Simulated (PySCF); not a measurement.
**Finite-field polarisability of Ge(2+) (germanium, charge +2)**

[Ar] 3d10 4s2, closed-shell 1S. Computed with PySCF 2.14 in x2c-QZVPPall with one added diffuse shell each of s, p, d, f type (12s9p6d5f1g, 113 functions), with scalar relativity by spin-free X2C-1e. Frozen: [Ar] 3d10. Energy changes in a uniform field (μhartree):

```
axis  F (au)        HF       MP2      CCSD   CCSD(T)
   x  0.0041  -100.920   -98.358   -96.536   -96.536
   x  0.0082  -403.702  -393.457  -386.175  -386.175
```

Derive α along x at CCSD(T) from the two fields.

With ΔE = −αF²/2 − γF⁴/24, α = −(16 ΔE(F) − ΔE(2F))/(6F²) = 11.49 bohr³.

And the mean polarisability at each level?

HF 12.01, MP2 11.70, CCSD 11.49, CCSD(T) 11.49 bohr³.
